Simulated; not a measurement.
U55+, configuration [Kr] 4d1. Calculated with a radial shooting solver on a logarithmic mesh with Libxc functionals: Dirac Kohn-Sham, AM05, spin-unpolarised, spherical densities, point nucleus; open shells fill j = l - 1/2 first.

Radial electron density D(r) = 4 pi r^2 rho(r):

| r (bohr) | D(r) (e/bohr) |
|---|---|
| 0.000547 | 10.36 |
| 0.0006953 | 14.38 |
| 0.0008769 | 19.61 |
| 0.001115 | 26.77 |
| 0.001417 | 36.11 |
| 0.001802 | 47.98 |
| 0.002272 | 62.00 |
| 0.002888 | 78.92 |
| 0.003672 | 97.46 |
| 0.004668 | 115.9 |
| 0.005886 | 131.0 |
| 0.007483 | 140.9 |
| 0.009513 | 142.5 |
| 0.01209 | 136.5 |
| 0.01525 | 128.2 |
| 0.01939 | 126.2 |
| 0.02465 | 138.2 |
| 0.03133 | 160.8 |
| 0.03951 | 175.8 |
| 0.05023 | 166.8 |
| 0.06386 | 141.6 |
| 0.08118 | 134.7 |
| 0.1024 | 154.1 |
| 0.1301 | 155.1 |
| 0.1654 | 107.7 |
| 0.2103 | 61.41 |
| 0.2652 | 50.70 |
| 0.3372 | 38.63 |
| 0.4286 | 14.80 |
| 0.5449 | 2.294 |
| 0.6872 | 0.1359 |
| 0.8736 | 0.002015 |

D(r) has 3 maxima, at r = 0.00885, 0.0411, 0.117 bohr, and minima at 0.0180, 0.0755 bohr, inside which lie 2.07, 10.86 electrons.

The calculation behind this needed 0.11 s of wall time on one thread (processor not recorded).
